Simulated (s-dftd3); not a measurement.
H₄Al₂F₄N₂, singlet, at a GFN2-xTB geometry (such geometries of metal compounds can be far from the true shape); D3(bj) for pbe (s-dftd3).

Here is a job for s-dftd3.
```
$ s-dftd3 mol.xyz --bj pbe --json dftd3.json --noedisp --grad

# file mol.xyz
12

Al     1.33960302    -0.03754370    -0.02290209
Al    -1.33960302     0.03754370     0.02290209
N      0.03897850     1.40301869    -0.02003304
H      0.04165688     2.00172129    -0.84482882
H      0.07019173     2.02423356     0.78734413
F      2.12685349    -0.03881342     1.41993496
F      2.07594863    -0.07897428    -1.49178681
N     -0.03897850    -1.40301869     0.02003304
H     -0.07019173    -2.02423356    -0.78734413
H     -0.04165688    -2.00172129     0.84482882
F     -2.07594863     0.07897428     1.49178681
F     -2.12685349     0.03881342    -1.41993496
```

Output, abridged:

```
-----------------------------------
 s i m p l e   D F T - D 3  v1.4.0
-----------------------------------

Rational (Becke-Johnson) damping: pbe-D3(BJ)
---------------------
  s6         1.0000
  s8         0.7875
  s9         0.0000
  a1         0.4289
  a2         4.4407
 alp        14.0000
--------------------

Dispersion energy:      -1.0569659629088E-02 Eh

Gradient norm:           8.3495881899949E-04 Eh/a0
--------------------------------------------------
     #    Z           dE/dx      dE/dy      dE/dz
--------------------------------------------------
     1   13 Al    2.347E-04 -6.577E-06 -4.012E-06
     2   13 Al   -2.347E-04  6.577E-06  4.012E-06
     3    7 N     7.071E-06  2.545E-04 -3.634E-06
     4    1 H     3.681E-06  1.587E-04 -4.482E-05
     5    1 H     5.169E-06  1.599E-04  4.027E-05
     6    9 F     2.436E-04 -4.392E-06  1.665E-04
     7    9 F     2.377E-04 -9.098E-06 -1.747E-04
     8    7 N    -7.071E-06 -2.545E-04  3.634E-06
     9    1 H    -5.169E-06 -1.599E-04 -4.027E-05
    10    1 H    -3.681E-06 -1.587E-04  4.482E-05
    11    9 F    -2.377E-04  9.098E-06  1.747E-04
    12    9 F    -2.436E-04  4.392E-06 -1.665E-04
--------------------------------------------------

Virial:
--------------------------------------------------
      component           x          y          z
--------------------------------------------------
          x       5.015E-03 -3.510E-05 -4.976E-05
          y      -3.510E-05  3.777E-03 -2.196E-05
          z      -4.976E-05 -2.196E-05  2.142E-03
--------------------------------------------------

[Info] JSON dump of results written to 'dftd3.json'
```
